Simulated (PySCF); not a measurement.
Ge$_{2}$ (SMILES [Ge]=[Ge]), triplet, geometry from GFN2-xTB.

Input for PySCF:
```python
from pyscf import gto, scf, mcscf
import numpy

mol = gto.Mole()
mol.atom = '''
    Ge   -0.00000000   -0.00000000   -1.16519470
    Ge    0.00000000    0.00000000    1.16519470
'''
mol.basis = 'sto-3g'
mol.spin = 2
mol.verbose = 4
mol.build()

mf = scf.ROHF(mol)
mf.kernel()
mc = mcscf.CASSCF(mf, 5, 4)
mc.kernel()
occ = numpy.linalg.eigvalsh(mc.fcisolver.make_rdm1(mc.ci, mc.ncas, mc.nelecas))[::-1]
ss = mc.fcisolver.spin_square(mc.ci, mc.ncas, mc.nelecas)[0]
print('natural occupations', occ.round(4), ' <S^2>', round(ss, 4))
```

Q: What does this run give for the natural occupations of the active orbitals?

A: 
```json
{
  "natural_occupations_of_the_active_orbitals": "1.96, 0.94, 0.94, 0.08, 0.08"
}
```

These values belong to the state on which the SCF converged, which isn't shown to be the lowest.
